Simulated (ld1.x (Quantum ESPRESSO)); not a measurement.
**neptunium: ultrasoft pseudisation with LDA (PZ), scalar-relativistic reference atom.**

```
Element                 : Np (Z = 93)
Generator               : ld1.x (Quantum ESPRESSO) 7.5
Type                    : ultrasoft
Functional              : LDA (PZ)
Relativity              : scalar-relativistic
Frozen core             : [Xe] 4f14 5d10
Valence charge          : 15
Reference configuration : 5f4 6s2 6p6 6d1 7s1.5 7p0 (charge +0.5)
Partial waves           : 6s (bound): rcut 1.80, rcutus 2.05 bohr; 7s (bound): rcut 1.80, rcutus 2.05 bohr; 6p (bound): rcut 2.45, rcutus 3.35 bohr; 7p (bound, empty): rcut 2.45, rcutus 3.35 bohr; 6d (bound): rcut 2.00, rcutus 2.75 bohr; 6d channel at 1.45 Ry: rcut 2.00, rcutus 2.75 bohr; 5f (bound): rcut 1.45, rcutus 1.60 bohr; 5f channel at -0.05 Ry: rcut 1.45, rcutus 1.60 bohr
Local potential         : all-electron potential smoothed inside 3.05 bohr (lloc = -1)
Core correction         : Bessel-smoothed model core inside 1.05 bohr
Augmentation charge     : PSQ, inside the norm-conserving radii
```

Poles of the logarithmic derivatives, all-electron (AE) and pseudo (PS). s: poles at 0.6 (AE) and 0.6, 4.1 (PS) Ry. p: poles at -1.9, 1.8 (AE) and -1.9, -0.9, 0.4 (PS) Ry. d: poles at 0.1, 3.7 (AE) and 0.1, 3.7 (PS) Ry. f: poles at -0.5, 2.2 (AE) and -0.5, 2.3 (PS) Ry. Test radius 3.66 bohr.

* Configuration tests: test run stopped at test 4 of 9 (negative rho)
* Lowest eigenvalue of the overlap operator: -3.44 (p channel); it is negative, so in a basis up to 400 Ry S is not positive definite and the file is unfit for use
* Density cutoff estimated by the generator: 266 Ry

The ghost test of this file was not conclusive. Its overlap operator is not positive definite in a basis up to 400 Ry (lowest eigenvalue p -3.44), so the file is unfit for use: the generalised eigenproblem breaks down once the basis is large enough, and its test numbers describe a broken file.

Timing: the run behind this took 3 s of wall time on one thread (processor not recorded).
